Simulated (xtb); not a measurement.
xtb input (GFN2-xTB):

```bash
xtb mol.xyz --gfn 2 --ohess tight --chrg 0 --uhf 2
```
mol.xyz:
```
4

Bi     0.02818202    -0.02767152     0.87527462
F     -1.32603723    -1.01782361    -0.31195029
F     -0.15702409     1.64950242    -0.24995944
F      1.56478873    -0.63709444    -0.31714556
```

Output:

```
-----------------------------------------------------------
     |                   =====================                   |
     |                           x T B                           |
     |                   =====================                   |
     |                         S. Grimme                         |
     |          Mulliken Center for Theoretical Chemistry        |
     |                    University of Bonn                     |
      -----------------------------------------------------------

   xtb is free software: you can redistribute it and/or modify it under
   the terms of the GNU Lesser General Public License as published by
   the Free Software Foundation, either version 3 of the License, or
   (at your option) any later version.

   xtb is distributed in the hope that it will be useful,
   but WITHOUT ANY WARRANTY; without even the implied warranty of
   MERCHANTABILITY or FITNESS FOR A PARTICULAR PURPOSE.  See the
   GNU Lesser General Public License for more details.

   Cite this work as:
   * C. Bannwarth, E. Caldeweyher, S. Ehlert, A. Hansen, P. Pracht,
     J. Seibert, S. Spicher, S. Grimme, WIREs Comput. Mol. Sci., 2020, 11,
     e01493. DOI: 10.1002/wcms.1493

   for GFN2-xTB:
   * C. Bannwarth, S. Ehlert and S. Grimme., J. Chem. Theory Comput., 2019,
     15, 1652-1671. DOI: 10.1021/acs.jctc.8b01176
   for GFN1-xTB:
   * S. Grimme, C. Bannwarth, P. Shushkov, J. Chem. Theory Comput., 2017,
     13, 1989-2009. DOI: 10.1021/acs.jctc.7b00118
   for GFN0-xTB:
   * P. Pracht, E. Caldeweyher, S. Ehlert, S. Grimme, ChemRxiv, 2019, preprint.
     DOI: 10.26434/chemrxiv.8326202.v1
   for GFN-FF:
   * S. Spicher and S. Grimme, Angew. Chem. Int. Ed., 2020, 59, 15665-15673.
     DOI: 10.1002/anie.202004239

   for ALPB and GBSA implicit solvation:
   * S. Ehlert, M. Stahn, S. Spicher, S. Grimme, J. Chem. Theory Comput.,
     2021, 17, 4250-4261. DOI: 10.1021/acs.jctc.1c00471

   for ddCOSMO and CPCM-X implicit solvation:
   * M. Stahn, S. Ehlert, S. Grimme, J. Phys. Chem. A,
     2023, XX, XXXX-XXXX. DOI: 10.1021/acs.jpca.3c04382

   for DFT-D4:
   * E. Caldeweyher, C. Bannwarth and S. Grimme, J. Chem. Phys., 2017,
     147, 034112. DOI: 10.1063/1.4993215
   * E. Caldeweyher, S. Ehlert, A. Hansen, H. Neugebauer, S. Spicher,
     C. Bannwarth and S. Grimme, J. Chem. Phys., 2019, 150, 154122.
     DOI: 10.1063/1.5090222
   * E. Caldeweyher, J.-M. Mewes, S. Ehlert and S. Grimme, Phys. Chem. Chem. Phys.
     2020, 22, 8499-8512. DOI: 10.1039/D0CP00502A

   for sTDA-xTB:
   * S. Grimme and C. Bannwarth, J. Chem. Phys., 2016, 145, 054103.
     DOI: 10.1063/1.4959605

   in the mass-spec context:
   * V. Asgeirsson, C. Bauer and S. Grimme, Chem. Sci., 2017, 8, 4879.
[...]
 ---------------------------------------------------------------------------

Topologies differ in total number of bonds
Writing topology from bond orders to xtbtopo.mol

molecular dipole:
                 x           y           z       tot (Debye)
 q only:       -0.001       0.003       0.001
   full:       -0.002       0.005       0.002       0.015
molecular quadrupole (traceless):
                xx          xy          yy          xz          yz          zz
 q only:       -3.829      -0.703      -3.545       2.506      -3.259       7.374
  q+dip:       -4.538      -0.831      -4.191       2.967      -3.856       8.729
   full:       -3.703      -0.680      -3.433       2.424      -3.154       7.136

           -------------------------------------------------
          |                Geometry Summary                 |
           -------------------------------------------------

      molecular mass/u    :      265.9756086
   center of mass at/Å    :        0.0270530      -0.0073012      -0.0006025
  moments of inertia/u·Å² :        0.1405286E+03   0.1413990E+03   0.2819276E+03
rotational constants/cm⁻¹ :        0.1199587E+00   0.1192203E+00   0.5979419E-01

           -------------------------------------------------
          |               Frequency Printout                |
           -------------------------------------------------
 projected vibrational frequencies (cm⁻¹)
eigval :       -0.00    -0.00    -0.00     0.00     0.00     0.00
eigval :       30.49    31.25   152.56   259.35   260.56   360.83
 reduced masses (amu)
   1: 38.47   2:126.73   3:128.00   4: 43.09   5: 79.50   6:146.01   7: 28.77   8: 28.63
   9: 59.71  10: 50.08  11: 49.93  12: 19.00
 IR intensities (km·mol⁻¹)
   1:  0.00   2:  0.00   3:  0.00   4:  0.00   5:  0.00   6:  0.00   7: 11.47   8: 12.14
   9: 36.85  10: 12.95  11: 12.70  12:  0.00
 Raman intensities (Ä⁴*amu⁻¹)
   1:  0.00   2:  0.00   3:  0.00   4:  0.00   5:  0.00   6:  0.00   7:  0.00   8:  0.00
   9:  0.00  10:  0.00  11:  0.00  12:  0.00
 output can be read by thermo (or use thermo option).
 writing <g98.out> molden fake output.
 recommended (thermochemical) frequency scaling factor: 1.0
           -------------------------------------------------
          |             Thermodynamic Functions             |
           -------------------------------------------------

d3h symmetry found (for desy threshold:  0.10E+00) used in thermo

          ...................................................
          :                      SETUP                      :
          :.................................................:
          :  # frequencies                           6      :
          :  # imaginary freq.                       0      :
          :  linear?                             false      :
          :  only rotor calc.                    false      :
          :  symmetry                              d3h      :
          :  rotational number                       6      :
          :  scaling factor                  1.0000000      :
          :  rotor cutoff                   50.0000000 cm⁻¹ :
          :  imag. cutoff                  -20.0000000 cm⁻¹ :
          :.................................................:

    mode    ω/cm⁻¹     T·S(HO)/kcal·mol⁻¹    T·S(FR)/kcal·mol⁻¹   T·S(vib)
   ------------------------------------------------------------------------
       1     30.49    -1.72844 ( 12.15%)    -1.20220 ( 87.85%)    -1.26613
       2     31.25    -1.71399 ( 13.23%)    -1.19498 ( 86.77%)    -1.26366
       3    152.56    -0.78711 ( 98.86%)    -0.72590 (  1.14%)    -0.78641
       4    259.35    -0.49676 ( 99.86%)    -0.56879 (  0.14%)    -0.49686
       5    260.56    -0.49434 ( 99.86%)    -0.56741 (  0.14%)    -0.49444
Note: The following floating-point exceptions are signalling: IEEE_UNDERFLOW_FLAG IEEE_DENORMAL
normal termination of xtb
   ------------------------------------------------------------------------

   temp. (K)  partition function   enthalpy   heat capacity  entropy
                                   cal/mol     cal/K/mol   cal/K/mol   J/K/mol
 298.15  VIB   238.                 2312.356      9.171     15.567
         ROT  0.301E+05              888.752      2.981     23.476
         INT  0.717E+07             3201.108     12.152     39.043
         TR   0.420E+28             1481.254      4.968     42.615
         TOT                        4682.3623    17.1197    81.6575   341.6549

       T/K    H(0)-H(T)+PV         H(T)/Eh          T*S/Eh         G(T)/Eh
   ------------------------------------------------------------------------
    298.15    0.746182E-02    0.995651E-02    0.387981E-01   -0.288416E-01
   ------------------------------------------------------------------------

         :::::::::::::::::::::::::::::::::::::::::::::::::::::
         ::                  THERMODYNAMIC                  ::
         :::::::::::::::::::::::::::::::::::::::::::::::::::::
         :: total free energy         -16.521990076373 Eh   ::
         ::.................................................::
         :: total energy              -16.493148489854 Eh   ::
         :: zero point energy           0.002494693762 Eh   ::
         :: G(RRHO) w/o ZPVE           -0.031336280281 Eh   ::
         :: G(RRHO) contrib.           -0.028841586520 Eh   ::
         :::::::::::::::::::::::::::::::::::::::::::::::::::::

optimized geometry written to: xtbopt.xyz

           -------------------------------------------------
          | TOTAL ENERGY              -16.493148489854 Eh   |
          | TOTAL ENTHALPY            -16.483191976824 Eh   |
          | TOTAL FREE ENERGY         -16.521990076373 Eh   |
          | GRADIENT NORM               0.000022058876 Eh/α |
          | HOMO-LUMO GAP               3.538089189554 eV   |
           -------------------------------------------------

------------------------------------------------------------------------
------------------------------------------------------------------------
 total:
 SCF:
 ANC optimizer:
 analytical hessian:
```
